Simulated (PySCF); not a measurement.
Input of a run (PBE0-D3(BJ)/def2-SVP geometry optimisation, gas phase, def2 core potentials past Kr (PySCF 2.14.0)), started from GFN2-xTB:
```
{"job": {"xc": "PBE0", "basis": "def2-SVP", "d3": "d3bj", "grid": 1, "maxiter": 30, "shake": 0.03, "kind": "geom"}, "charge": 0, "multiplicity": 1}
In     1.107150     1.016990     1.006690
H      0.790250     1.899610     2.458220
H      2.360850     1.074290    -0.016330
N     -0.635930     1.379560    -0.319650
C     -0.398470     1.332470    -1.763340
In    -1.708580    -0.508660     0.343800
H     -1.917600    -1.494470    -1.014830
H     -2.729080    -0.181660     1.608740
N      0.303560    -0.981480     1.246230
C      1.050300    -1.945400     0.382890
H     -1.306460     2.204010    -0.090080
H      0.217170     2.237630    -1.998370
H     -1.371210     1.333310    -2.395710
H      0.165270     0.469910    -1.907300
H      0.280540    -1.382920     2.145020
H      1.063630    -1.518090    -0.651660
H      0.599100    -2.899910     0.339460
H      2.073190    -2.018260     0.703930
```

Output (energies in Eh, forces in Eh/bohr):
```
step   0  E = -572.82172963  max force = 0.055552
step   1  E = -572.84319993  max force = 0.013678
step   2  E = -572.84492172  max force = 0.007441
step   3  E = -572.84616029  max force = 0.004906
step   4  E = -572.84640417  max force = 0.003525
step   5  E = -572.84656329  max force = 0.000891
step   6  E = -572.84661138  max force = 0.001220
step   7  E = -572.84669876  max force = 0.001734
step   8  E = -572.84676351  max force = 0.001443
step   9  E = -572.84681966  max force = 0.000697
step  10  E = -572.84686671  max force = 0.001104
step  11  E = -572.84692333  max force = 0.001655
step  12  E = -572.84697695  max force = 0.001690
step  13  E = -572.84701044  max force = 0.000976
step  14  E = -572.84702451  max force = 0.000534
step  15  E = -572.84702951  max force = 0.000481
step  16  E = -572.84703111  max force = 0.000375
optimisation converged
```

Summarise the run.

The energy falls by 0.688 eV over 17 energy and gradient evaluations, the largest force component goes from 0.0556 to 3.8e-04 Eh/bohr, and the atoms move by 0.414 Å rms after alignment. The bond that changes most is In1–H3 (ends: indium bonded to 2 N and 2 H; hydrogen on indium), which lengthens by 0.109 Å. Bonds longer at the end by more than 0.005 Å: 9 of 18; shorter: 7. Among the angles that change most is In1–N9–H15, from 119.0° to 109.2°. Among the dihedrals that turn most is H3–In1–N4–C5, from 11° to -13°. The energy never rose by more than 1e-6 Eh on the way. The first step brought 85 % of the lowering.

What are the final bond lengths?

In1–H2 1.730 Å, In1–H3 1.728 Å, In1–N4 2.236 Å, In1–N9 2.234 Å, N4–C5 1.461 Å, N4–In6 2.235 Å, N4–H11 1.020 Å, C5–H12 1.104 Å, C5–H13 1.104 Å, C5–H14 1.101 Å, In6–H7 1.729 Å, In6–H8 1.730 Å, In6–N9 2.236 Å, N9–C10 1.462 Å, N9–H15 1.021 Å, C10–H16 1.101 Å, C10–H17 1.104 Å, C10–H18 1.104 Å. Numbering counts from 1 in the input's order; the species is C2H12In2N2 ((H2In-mu-NHMe)2).

The run used 168 basis functions and 112 SCF cycles in all.

Whether it is a minimum is left open (no frequencies). The numbers are those of one conformer.

The PBE0-D3(BJ)/def2-SVP geometry optimisation behind this (18 atoms in its input) needed 4.4 min on one thread of Intel Xeon 6975P-C, with a peak memory of 0.72 GiB. The host was shared with other jobs.
